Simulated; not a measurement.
Charge is removed step by step from the 6d (averaged over the sub-levels emptied) level of neutral protactinium, starting from [Rn] 5f2 6d1 7s2. Calculated with a radial shooting solver on a logarithmic mesh with Libxc functionals: Dirac Kohn-Sham, PBEsol, spin-unpolarised, spherical densities, point nucleus; open shells are shared between the two j in proportion to 2j + 1.

[
 {"removed (e)": "0", "E - E(0) (eV)": "0.000", "eigenvalue (eV)": "-2.400", "E minus straight line (eV)": "0.000"},
 {"removed (e)": "0.125", "E - E(0) (eV)": "0.344", "eigenvalue (eV)": "-3.103", "E minus straight line (eV)": "-0.333"},
 {"removed (e)": "0.25", "E - E(0) (eV)": "0.777", "eigenvalue (eV)": "-3.831", "E minus straight line (eV)": "-0.577"},
 {"removed (e)": "0.375", "E - E(0) (eV)": "1.302", "eigenvalue (eV)": "-4.584", "E minus straight line (eV)": "-0.729"},
 {"removed (e)": "0.5", "E - E(0) (eV)": "1.924", "eigenvalue (eV)": "-5.360", "E minus straight line (eV)": "-0.785"},
 {"removed (e)": "0.625", "E - E(0) (eV)": "2.643", "eigenvalue (eV)": "-6.157", "E minus straight line (eV)": "-0.742"},
 {"removed (e)": "0.75", "E - E(0) (eV)": "3.464", "eigenvalue (eV)": "-6.974", "E minus straight line (eV)": "-0.599"},
 {"removed (e)": "0.875", "E - E(0) (eV)": "4.387", "eigenvalue (eV)": "-7.809", "E minus straight line (eV)": "-0.352"},
 {"removed (e)": "1", "E - E(0) (eV)": "5.417", "eigenvalue (eV)": "-8.663", "E minus straight line (eV)": "0.000"}
]

Removing the whole electron costs 5.417 eV by Delta-SCF, against 2.400 eV from minus the eigenvalue at the starting occupation. Slater's transition state (half an electron removed) gives 5.360 eV. Integrating minus the eigenvalue over the occupation (Janak's theorem) gives 5.417 eV. The mean slope of the eigenvalue, de/dn, is 6.26 eV per electron. Ionisation energy of Pa in the NIST Atomic Spectra Database: 5.9 eV (semi-empirical).

Beside tabulated values, note that spin-unpolarised runs miss the spin-polarisation part of the exchange energy of open shells.

Cost: 9 timed runs behind this needed 0.32 to 0.35 s of wall time each (median 0.33 s), on one thread (processor not recorded).
